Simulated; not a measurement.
CH7AlFNSi can be A, `FC[SiH2][NH][AlH2]`, or B, `N[SiH](F)[CH2][AlH2]`.

Gas-phase electronic energies from the program, PBE0-D4/def2-TZVP geometries. CCSD(T)/CBS is the MP2 limit (def2-TZVPP, def2-QZVPP) plus CCSD(T) − MP2 in def2-TZVPP, frozen cores. Functionals use def2-TZVPP. One conformer a species, not always the lowest. Close contacts that the SMILES don't draw, and that count in the energies: Al···F 2.03 Å in `N[SiH](F)[CH2][AlH2]`; Al···F 2.01 Å in `FC[SiH2][NH][AlH2]`.

(1) Which is lower in electronic energy at CCSD(T)/CBS, and by how much? (Estimate.)

(2) Give E(B) − E(A) in kJ/mol with ωB97M-V, r2SCAN-D4, PBE-D4, PBE0-D4, HF/def2-TZVPP, MP2/def2-TZVPP, CCSD/def2-TZVPP. (Estimate.)

Largest T1 diagnostic: 0.012.

## Answers

(1) The program gave: B, by 183.0 kJ/mol.

(2) The calculation gave: ωB97M-V -182.9, r2SCAN-D4 -183.0, PBE-D4 -179.6, PBE0-D4 -182.9, HF/def2-TZVPP -167.2, MP2/def2-TZVPP -190.2, CCSD/def2-TZVPP -178.1. None reverses the order clearly.

From PBE to PBE0 (25 % exact exchange), in def2-TZVPP and without D4, E(B) − E(A) moves by −3.1 kJ/mol. In def2-TZVPP, CCSD(T) changes the Hartree–Fock value by −11.1 kJ/mol (the triples alone add −0.3 kJ/mol) and MP2 changes it by −23.0 kJ/mol.

Wall times of runs on species here (12 atoms): PBE-D4/def2-TZVPP single point (2 runs), 1.1 to 3 s each; r2SCAN-D4/def2-TZVPP single point (2 runs), 1.8 to 6 s each; MP2/def2-QZVPP single point (2 runs), 8.5 to 26 s each; CCSD(T)/def2-TZVPP single point (2 runs), 51 s to 2.9 min each. They ran on 4 threads of AMD EPYC 9R45 or Arm Neoverse V1. The hosts were shared, and the program was a development build.
